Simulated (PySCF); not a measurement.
**Eu(III) with different ligands**

Computed with PySCF 2.14.0, TPSS, def2-SVP on the ligands, density fitting, scalar-relativistic core potentials, no spin-orbit coupling, vacuum. The metal has lcecp-1-SVP with ECP52. Each complex is relaxed within the symmetry of a template of the same shape. Distances are means of the shortest metal–ligand contacts, charges and spins Mulliken's; removal energies are rigid, with the ligand's formal charge and no counterpoise, so too large; for an anion taken off a cation in vacuum most of it is the attraction of opposite charges, and multiply charged cations can part far more cheaply with an electron moved from ligand to metal. lcecp potentials hold a fixed number of 4f electrons in the core, out of states, spins and gaps.

Task: Order these by the energy to remove one first-named ligand, lowest first.
A. [Eu(N2)2]3+
B. [Eu(MeOH)2]3+
C. [Eu(NH3)2]3+

Result: A (2.20), C (4.60), B (5.07).

Task: What else do they give?

Result: 
| complex | point group | M–first ligand (Å) | charge on M (e) | removal of one first-named ligand (eV) | unstable modes (below −25 cm⁻¹) |
| --- | --- | --- | --- | --- | --- |
| [Eu(MeOH)2]3+ | C2 | 2.204 | 1.99 | 5.07 | not given |
| [Eu(N2)2]3+ | C2v | 2.463 | 2.45 | 2.20 | not given |
| [Eu(NH3)2]3+ | C1 | 2.422 | 2.08 | 4.60 | not given |

Moved off a saddle point of the template and relaxed again: [Eu(N2)2]3+, [Eu(NH3)2]3+. One start shape was tried for each, so a minimum needn't be the lowest isomer.

Run times: 9 timed runs behind this (inputs of 5 to 13 atoms) needed 1.1 s to 12 min of wall time each (median 50 s), on 2 threads of Arm Neoverse V1 or Intel Xeon 6975P-C (Granite Rapids). The hosts were shared with other jobs.
